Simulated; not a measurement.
All values below come from B3LYP-D3(BJ)/def2-SVP // PBE-D3(BJ)/def2-SVP. Gas-phase values, no solvent. One relaxed conformer stands for a flexible species; it need not be the lowest. B3LYP has the VWN-RPA correlation part, as in Gaussian.  In the def2 sets, heavy atoms carry core potentials.

Reference species: football cage [(HSn)11(methylSn)O14(OH)6]2+, five-coordinate site (charge +2, multiplicity 1).

| Item | Result |
|---|---|
| vertical electron affinity (Delta-SCF) | 6.55 eV |
| HOMO | -13.17 eV |
| HOMO–LUMO gap | 5.49 eV |
| LUMO | -7.67 eV |

Changed species: football cage [(HSn)11(vinylSn)O14(OH)6]2+, five-coordinate site (Y = vinyl; the reference has Y = methyl).

Q: Give the shifts of the vertical electron affinity (Delta-SCF), HOMO, HOMO–LUMO gap and LUMO.

A: the vertical electron affinity (Delta-SCF) hardly moves; the HOMO rises by 0.34 eV, to -12.83 eV; the HOMO–LUMO gap decreases by 0.32 eV, to 5.17 eV; the LUMO is nearly the same.
